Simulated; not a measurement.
Reactions of C₈H₁₈, SMILES `CC(C)(C)C(C)(C)C`.

Gas-phase electronic energies from the program, PBE0-D4/def2-TZVP geometries. CBS: MP2 limit from def2 TZ/QZ plus the TZ coupled-cluster correction, frozen cores. This one scheme is used for every species. Functionals use def2-TZVPP. For Ga outer-core shells are correlated without core-valence functions, which leaves a few kJ/mol of doubt a bond. Scalar relativity is left out up to krypton. One conformer a species, not always the lowest.

```csv
reaction,B2PLYP (eV),r2SCAN-D4 (eV),MP2/CBS(def2) (eV),PBE0-D4 (eV)
`CC(C)(C)C(C)(C)C` + `N=C=CO` → `COC=C=N` + `CC(C)C(C)(C)C`,0.29,0.38,0.51,0.38
`CC(C)(C)C(C)(C)C` + `N[SiH2][SiH2]N` → `CN[SiH2][SiH2]N` + `CC(C)C(C)(C)C`,0.31,0.38,0.49,0.34
`CC(C)(C)C(C)(C)C` → `CCC(CC)C(C)C`,0.01,0.07,0.16,0.03
`CC(C)(C)C(C)(C)C` → `CC(C)C(C)C(C)C`,0.04,0.09,0.17,0.06
`CC(C)(C)C(C)(C)C` + H₂S → `CC(C)(C)S` + `CC(C)C`,-0.23,-0.14,-0.04,-0.14
`CC(C)(C)C(C)(C)C` + `[NH2][Al]([OH])[SH]` → `C[NH][Al]([OH])[SH]` + `CC(C)C(C)(C)C`,0.33,0.40,0.52,0.36
`CC(C)(C)C(C)(C)C` + `[CH3][GaH][NH2]` → `C[NH][GaH][CH3]` + `CC(C)C(C)(C)C`,0.31,0.37,0.49,0.34
```

Task: Give the CCSD(T)/CBS values in the same order. (An estimate is asked.)

Result: Computed: 0.44, 0.43, 0.10, 0.12, -0.05, 0.46, 0.43 eV.

Largest T1 diagnostic: 0.014, for `N=C=CO`.

Wall times of runs on species here (3 to 26 atoms): PBE0-D4/def2-TZVPP single point (15 runs), 0.25 to 12 s each on 2 to 6 threads, plus one NVIDIA H100 GPU for 5 of the runs; PBE0-D4/def2-TZVP vibrational analysis (10 runs), 2.9 s to 10 min each on 2 to 4 threads. They ran on various AMD EPYC, Arm Neoverse and Intel Xeon processors (where recorded). Some hosts and some GPUs were shared with other jobs. The program was a development build.
